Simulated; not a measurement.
Ideal-gas functions of AlH4SbSi (`[AlH]1[SiH2][SbH]1`) at 600 K and 1 bar, from a frequency run at PBE0-D4/def2-TZVP.

Molar mass 180.86 g/mol, point group C1 (symmetry number 1), electronic degeneracy 1, moments of inertia 96.478, 222.313, 309.692 u Å². Harmonic wavenumbers (cm⁻¹, unscaled): 247, 277, 378, 389, 437, 455, 463, 538, 586, 798, 932, 1609, 1948, 2200, 2225.

Use S(trans) = R[1.5 ln M + 2.5 ln T − 1.1517]; rotational temperatures θ = 24.2544 K / I; S(rot) = R[ln(√π/σ · √(T³/θAθBθC)) + 1.5]; for each mode x = 1.438777 ν̃/T, S = R[x/(eˣ − 1) − ln(1 − e⁻ˣ)] and H = RT x/(eˣ − 1); 1 cm⁻¹ = 0.0119627 kJ/mol; R = 8.31446 J/(mol·K).

By hand: the entropy, in J/(mol·K).

Translation 188.2. Rotation: θ = 0.2514, 0.1091, 0.0783 K, giving 122.6. Vibration, mode by mode: 12.79, 11.87, 9.41, 9.19, 8.30, 7.99, 7.86, 6.75, 6.14, 4.08, 3.17, 0.87, 0.45, 0.27, 0.25, in all 89.4. Electronic 0.0. Sum 400.2 J/(mol·K).

By hand: H − E and G − E in kJ/mol, counted from the electronic energy.

Zero-point energy ½ × 13482 × 0.0119627 = 80.6; thermal vibration 30.2; translation, rotation and pV give 4 RT = 20.0. H − E = 130.8 kJ/mol, and G − E = 130.8 − 600 × 400.2/1000 = -109.3 kJ/mol.

Vibration gives 22 % of the entropy. The sum counts one conformer and one mirror image; others add a mixing term.

Wall times of runs on this molecule (7 atoms): PBE0-D4/def2-TZVP relaxation, 25 s; PBE0-D4/def2-TZVP vibrational analysis, 95 s. They ran on 2 threads of AMD EPYC 7B13. The hosts were shared, so the times are rough. The program was a development build.
